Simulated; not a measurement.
Values are calculated unless marked as measured or tabulated.
Species: Ar. Configuration: [Ar] (the NIST ground configuration). Code: a radial shooting solver on a logarithmic mesh with Libxc functionals. Model: non-relativistic Kohn-Sham, PBE, spin-unpolarised, spherical densities, point nucleus.

Normalised radial functions P(r) = r R(r), r in bohr:

r,2s,3s,3p
0.002789,0.1114,0.0368,0.0004
0.003546,0.1397,0.0461,0.0007
0.004544,0.1758,0.0580,0.0011
0.005776,0.2185,0.0721,0.0017
0.007343,0.2698,0.0891,0.0027
0.009409,0.3327,0.1098,0.0044
0.01196,0.4032,0.1330,0.0069
0.01521,0.4818,0.1589,0.0109
0.01949,0.5684,0.1874,0.0172
0.02477,0.6507,0.2143,0.0265
0.03149,0.7209,0.2370,0.0404
0.04036,0.7638,0.2503,0.0613
0.0513,0.7543,0.2457,0.0900
0.06574,0.6639,0.2134,0.1305
0.08357,0.4725,0.1468,0.1808
0.1062,0.1638,0.0405,0.2407
0.1361,-0.2696,-0.1064,0.3063
0.1731,-0.7529,-0.2646,0.3610
0.22,-1.2114,-0.4005,0.3875
0.2819,-1.5394,-0.4618,0.3594
0.3584,-1.6166,-0.3921,0.2558
0.4556,-1.4310,-0.1721,0.0685
0.5839,-1.0408,0.1807,-0.1948
0.7423,-0.6187,0.5515,-0.4689
0.9436,-0.2890,0.8324,-0.6964
1.209,-0.0968,0.9258,-0.8134
1.537,-0.0233,0.8111,-0.7835
1.954,-0.0036,0.5749,-0.6411
2.504,-0.0003,0.3214,-0.4420
3.183,0.0000,0.1444,-0.2619
4.047,0.0000,0.0496,-0.1299
5.186,0.0000,0.0116,-0.0498

2s: eigenvalue -294.73 eV, 1 radial node at r = 0.118 bohr, <r> = 0.416 bohr, 90 % of the charge inside 0.650 bohr. 3s: eigenvalue -24.061 eV, 2 radial nodes at r = 0.114, 0.518 bohr, <r> = 1.41 bohr, 90 % of the charge inside 2.15 bohr. 3p: eigenvalue -10.286 eV, 1 radial node at r = 0.489 bohr, <r> = 1.66 bohr, 90 % of the charge inside 2.65 bohr.

The run behind this needed 0.07 s of wall time on one thread (processor not recorded).
